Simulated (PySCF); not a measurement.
## Successive ionisation energies of hassium

Calculated with PySCF 2.14, two-component X2C-1e (Gaussian nucleus, no Breit or QED terms), each ion in its own even-tempered basis; GMP2 freezes the deep shells of the larger ions and drops the highest virtual spinors; eV.

```csv
ion,configuration,GHF (screened spin-orbit),GMP2 (screened spin-orbit),NIST,kind
Hs⁶²⁺,[Kr] 4d10,4337.8,4338.2,4339 ± 15,theoretical
Hs⁶³⁺,[Kr] 4d9,4423.5,4424.0,4425 ± 19,theoretical
Hs⁶⁴⁺,[Kr] 4d8,4514.3,4514.6,4516 ± 24,theoretical
Hs⁶⁵⁺,[Kr] 4d7,4609.0,4608.8,4610 ± 30,theoretical
Hs⁶⁶⁺,[Kr] 4d6,4701.3,4700.9,4700 ± 40,theoretical
Hs⁶⁷⁺,[Kr] 4d5,4788.9,4788.6,4790 ± 40,theoretical
Hs⁶⁸⁺,[Kr] 4d4,5022.5,5022.9,5020 ± 50,theoretical
Hs⁶⁹⁺,[Kr] 4d3,5114.2,5114.6,5110 ± 50,theoretical
Hs⁷⁰⁺,[Kr] 4d2,5213.9,5213.8,5220 ± 60,theoretical
Hs⁷¹⁺,[Kr] 4d1,5307.5,5307.4,5310 ± 60,theoretical
Hs⁷²⁺,[Kr],5684.5,5686.0,5700 ± 70,theoretical
Hs⁷³⁺,[Ar] 3d10 4s2 4p5,5773.4,5774.9,5780 ± 90,theoretical
```
